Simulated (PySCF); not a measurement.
# Telling isomers of C6H9FOSi apart by NMR

PySCF 2.14.0 with density-fitted response routines calculation with PBE0/pcSseg-1 with gauge-including orbitals and GFN2-xTB structure; single conformer, in vacuum, averaged over atoms made equivalent by symmetry, fast rotation or ring inversion, non-relativistic Hamiltonian.

Shifts are taken against calculated references (same method and geometry level): TMS for $^{1}$H (σ = 31.72 ppm) and $^{13}$C (σ = 186.93 ppm). Splittings of carbon signals by F and P are missing where no couplings were computed. Where no couplings were computed, multiplicities follow the n + 1 count of equivalent neighbours, and m marks all less simple cases (inequivalent or close neighbours, rings, F or P nearby). Shifts are as computed. Against solution values, carbons near 30 ppm lie about +3 ppm off and those near 130 ppm about +5 ppm. Of 1309 compounds with measured shifts, 239 miss one by over three times the rms of a fit or turn the order of signals round; such compounds aren't used in these exercises.

(1) Tabulate the signals of `C=CC[SiH2]/C(F)=C/C=O`, `C#C/C(F)=C/[SiH2]OCC` and their relative energies.

(2) What is the quickest way to tell C=CC[SiH2]/C(F)=C/C=O from C#C/C(F)=C/[SiH2]OCC?

Results:

(1) 
```tsv
SMILES	carbon types	δC	δH	E rel. (kcal/mol)
C=CC[SiH2]/C(F)=C/C=O	1×C 3×CH 2×CH2	192.7, 189.7, 139.5, 134.3, 124.6, 21.9	10.44 (m, 1H), 5.97 (m, 1H), 5.62 (m, 1H), 5.43 (m, 1H), 5.36 (m, 1H), 4.43 (m, 2H), 2.02 (m, 2H)	0.0
C#C/C(F)=C/[SiH2]OCC	2×C 2×CH 1×CH2 1×CH3	160.3, 122.6, 88.9, 80.7, 63.5, 19.4	5.88 (m, 1H), 5.41 (d, 2H), 4.07 (q, 2H), 2.76 (s, 1H), 1.32 (t, 3H)	7.7
```

Energies are electronic energies at PBE0/pcSseg-1 on these geometries, without zero-point or thermal terms, each for the one conformer computed, which needn't be the lowest.

(2) Both give the same number of carbon signals, but DEPT or the intensities differ. The first has an aldehyde carbonyl carbon (CH) at 189.7 ppm, the second an alkyne carbon (C) at 80.7 ppm. Their most deshielded carbons lie at 192.7 and 160.3 ppm. In the proton spectra the most deshielded non-exchanging signals are 10.44 (m, 1H) and 5.88 (m, 1H).

Time and hardware: of two timed runs behind this (PBE0/pcSseg-1 NMR shielding; inputs of 18 atoms), the shorter took 79 s of wall time and the longer 86 s, on one thread of Arm Neoverse N1. The hosts were shared with other jobs, which can slow a run.
